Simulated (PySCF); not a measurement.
## Ionisation energy of Np⁷⁸⁺ by level of theory

Np⁷⁸⁺ [Ne] 3s2 3p3 (4S) → Np⁷⁹⁺ [Ne] 3s2 3p2 (3P), as a difference of total energies. All numbers are calculated (PySCF 2.14, the spin-free X2C one-electron Hamiltonian (Gaussian nucleus), in an uncontracted even-tempered set (16 s from 28 bohr⁻², ratio 2.5; 13 p from 37 bohr⁻², ratio 2.5; 4 d from 140 bohr⁻², ratio 2.7; 4 f from 210 bohr⁻², ratio 2.7)). Correlated levels: outer shells: 1s2 frozen; virtual orbitals above 40 to 60 times the deepest correlated orbital energy dropped. The calculations carry no spin-orbit coupling.

| method | ionisation energy (eV) |
| --- | --- |
| UHF | 10820.5 |
| MP2 (outer shells) | 10821.3 |
| SCS-MP2 (outer shells) | 10821.0 |
| CCSD (outer shells) | 10821.3 |
| CCSD(T) (outer shells) | 10821.3 |

Spin-orbit coupling is strong in these open shells (close to jj coupling). The scalar numbers leave it out and a first-order estimate fails, so it can dominate the gap to the real levels.

The ground level that NIST lists for one species does not belong to the high-spin term computed here, so part of any gap is the choice of state.

Breit and QED terms and the two-electron picture change are absent.

For comparison: 10470 ± 120 eV (theoretical estimate listed by NIST; NIST Atomic Spectra Database, ionization energies).
